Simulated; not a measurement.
Consider the redistribution: `CO[CH2][ZnH]` + `O[SiH2]F` → `[F][ZnH]` + `COC[SiH2]O`.

Calculated with an electronic-structure code (gas phase, PBE0-D4/def2-TZVP geometries, no zero-point term in ΔE). CCSD(T)/CBS is the MP2 limit (def2-TZVPP, def2-QZVPP) plus CCSD(T) − MP2 in def2-TZVPP, frozen cores. Functionals use def2-TZVPP. B3LYP here is the variant with VWN-RPA as its local correlation; programs differ in this. Scalar relativity is left out up to krypton. One conformer a species, not always the lowest.

CCSD(T)/CBS gives +49.3 kJ/mol.

(1) Another level gave +48.3 kJ/mol. Which?
A. BLYP/def2-TZVPP
B. PBE-D4/def2-TZVPP
C. HF/def2-TZVPP
D. B3LYP-D4/def2-TZVPP

(2) What do rigid-rotor, harmonic-oscillator terms from PBE0-D4/def2-TZVP frequencies (298.15 K, 1 bar) make of the CCSD(T)/CBS value? (Estimate.)

Largest T1 diagnostic among the species: 0.018.

Results:

(1) D. B3LYP-D4 48.3, BLYP 52.4, HF/def2-TZVPP 56.8, PBE-D4 41.9 kJ/mol.

(2) Computed: ΔZPE = +1.2 kJ/mol, ΔH = +51.2 kJ/mol, ΔS = -13 J/(mol·K), ΔG = +55.0 kJ/mol. Modes under 50 cm⁻¹ make the entropy rough.

From PBE to PBE0 (25 % exact exchange), in def2-TZVPP and without D4, ΔE moves by +3.9 kJ/mol. Leaving LDA and LC-ωPBE aside and taking each functional with its dispersion term where it has one, the values, not all of them listed here, spread over 15.9 kJ/mol, from revPBE-D4 to B2PLYP. At CCSD(T), def2-SVP lies −8.3 kJ/mol from the extrapolated value and def2-TZVPP +4.2 kJ/mol.

Wall-clock times of runs on species here (3 to 13 atoms): revPBE-D4/def2-TZVPP single point (4 runs), 0.76 to 2 s each; LC-wPBE/def2-TZVPP single point (3 runs), 0.91 to 2.6 s each; MP2/def2-QZVPP single point (2 runs), 7.5 to 23 s each; CCSD(T)/def2-TZVPP single point (2 runs), 16 s to 3.3 min each. They ran on 2 to 4 threads of AMD EPYC 7R13 or Arm Neoverse V2 (where recorded). Some hosts were shared, and the program was a development build.
